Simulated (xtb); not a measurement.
C₇H₇, charge +1, singlet, at a GFN2-xTB geometry (a state made from the parent by changing its charge). Base run: GFN2-xTB in xtb.

Here is a job for xtb.
```
$ xtb mol.xyz --gfn 2 --chrg 1 --json

# file mol.xyz
14

C      1.00775667    -0.50718919     0.64955833
C      1.57459594    -0.20790200    -0.44432636
C      0.28616887     0.67068807    -0.79474625
C     -0.86067672    -0.30333945    -1.09620792
C     -1.20690326    -0.89185840     0.03565808
C     -0.32488913    -0.28032693     1.14656518
C     -0.22362313     1.17909873     0.59808695
H      2.45556630    -0.34108755    -1.02824420
H      0.55776112     1.41929589    -1.53534718
H     -1.28266768    -0.41423195    -2.07663360
H     -1.95628694    -1.63288285     0.22907774
H     -0.58026956    -0.46558062     2.18081297
H      0.48561711     1.81115741     1.12981011
H     -1.19429584     1.66830475     0.53299621
```

The base run was repeated with changes; each row names its change, and settings that it needs were set with it.

```json
[
 {"change": "base", "ΔE vs base (mEh)": "0.000", "HOMO-LUMO gap (eV)": "1.66", "G_solv (kcal/mol)": "-", "SCF cycles": "11"},
 {"change": "alpb = methanol", "ΔE vs base (mEh)": "-87.604", "HOMO-LUMO gap (eV)": "1.73", "G_solv (kcal/mol)": "-55.17", "SCF cycles": "11"},
 {"change": "etemp = 5000", "ΔE vs base (mEh)": "-7.734", "HOMO-LUMO gap (eV)": "2.08", "G_solv (kcal/mol)": "-", "SCF cycles": "12"},
 {"change": "etemp = 1000", "ΔE vs base (mEh)": "-0.001", "HOMO-LUMO gap (eV)": "1.66", "G_solv (kcal/mol)": "-", "SCF cycles": "11"},
 {"change": "acc = 0.0001", "ΔE vs base (mEh)": "0.000", "HOMO-LUMO gap (eV)": "1.66", "G_solv (kcal/mol)": "-", "SCF cycles": "19"},
 {"change": "acc = 0.1", "ΔE vs base (mEh)": "0.000", "HOMO-LUMO gap (eV)": "1.66", "G_solv (kcal/mol)": "-", "SCF cycles": "14"},
 {"change": "gbsa = toluene", "ΔE vs base (mEh)": "-76.372", "HOMO-LUMO gap (eV)": "1.71", "G_solv (kcal/mol)": "-48.02", "SCF cycles": "11"}
]
```

ALPB and GBSA are two models with their own fitted parameters for each solvent, which aren't always the measured dielectric constant.
